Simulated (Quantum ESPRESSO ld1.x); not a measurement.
The numbers below are computed, except where a source is named.
Species: the radium ion Ra34+. Configuration: [Kr] 4d10 4f8. Level of theory: Dirac Kohn-Sham, revPBE, spin-unpolarised, spherical densities, point nucleus; open shells are shared between the two j in proportion to 2j + 1 (ld1.x of Quantum ESPRESSO 7.5).

Radial electron density D(r) = 4 pi r^2 rho(r):

```
   r/bohr * D(r) (the largest magnitude, 168, reaches the edge; | marks zero)
 0.001332 |        *
 0.001501 |         *
 0.001693 |           *
 0.001909 |             *
 0.002169 |               *
 0.002446 |                 *
 0.002758 |                    *
 0.003109 |                      *
 0.003506 |                         *
 0.003953 |                            *
 0.004457 |                               *
 0.005065 |                                  *
 0.005711 |                                     *
 0.006439 |                                       *
  0.00726 |                                         *
 0.008186 |                                          *
  0.00923 |                                           *
  0.01041 |                                          *
  0.01183 |                                          *
  0.01334 |                                        *
  0.01504 |                                       *
  0.01695 |                                      *
  0.01911 |                                     *
  0.02155 |                                      *
   0.0243 |                                       *
  0.02762 |                                           *
  0.03114 |                                              *
  0.03511 |                                                  *
  0.03958 |                                                     *
  0.04463 |                                                      *
  0.05032 |                                                     *
  0.05674 |                                                  *
  0.06448 |                                               *
  0.07271 |                                            *
  0.08198 |                                           *
  0.09243 |                                             *
   0.1042 |                                                *
   0.1175 |                                                   *
   0.1325 |                                                   *
   0.1506 |                                              *
   0.1698 |                                       *
   0.1914 |                                *
   0.2158 |                            *
   0.2433 |                           *
   0.2744 |                             *
   0.3093 |                               *
   0.3516 |                             *
   0.3964 |                        *
   0.4469 |                 *
   0.5039 |          *
   0.5682 |     *
   0.6406 | *
   0.7223 |*
   0.8209 *
   0.9256 *
    1.044 *
    1.177 *
```

D(r) has 4 maxima, at r = 0.00953, 0.0450, 0.124, 0.312 bohr, and minima at 0.0193, 0.0800, 0.232 bohr, inside which lie 2.05, 11.03, 30.22 electrons.

The run behind this took 0.83 s of wall time on one thread (processor not recorded).
